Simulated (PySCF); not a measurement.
**Fine-structure interval of Pa⁵⁴⁺ by level of theory**

Pa⁵⁴⁺ [Kr] 4d1 [4d3/2^1, M_J = 3/2] → Pa⁵⁴⁺ [Kr] 4d1 [4d5/2^1, M_J = 5/2], as a difference of total energies. Calculation: PySCF 2.14, in an even-tempered Gaussian basis (16 s from 8.6 bohr⁻², ratio 2.8; 14 p from 11 bohr⁻², ratio 2.8; 9 d from 11 bohr⁻², ratio 2.8; 3 f from 40 bohr⁻², ratio 3); the two-component X2C-1e Hamiltonian. Correlated levels: [Ar] 3d10 frozen; the 94 highest virtual spinors dropped. "Screened" scales the spin-orbit matrix elements by Boettger's factors to mimic the two-electron term; Breit and QED terms are absent.

```tsv
method	fine-structure interval (cm⁻¹)
GHF (screened spin-orbit)	479430
GMP2 (screened spin-orbit)	480610
GHF (bare spin-orbit)	539520
```
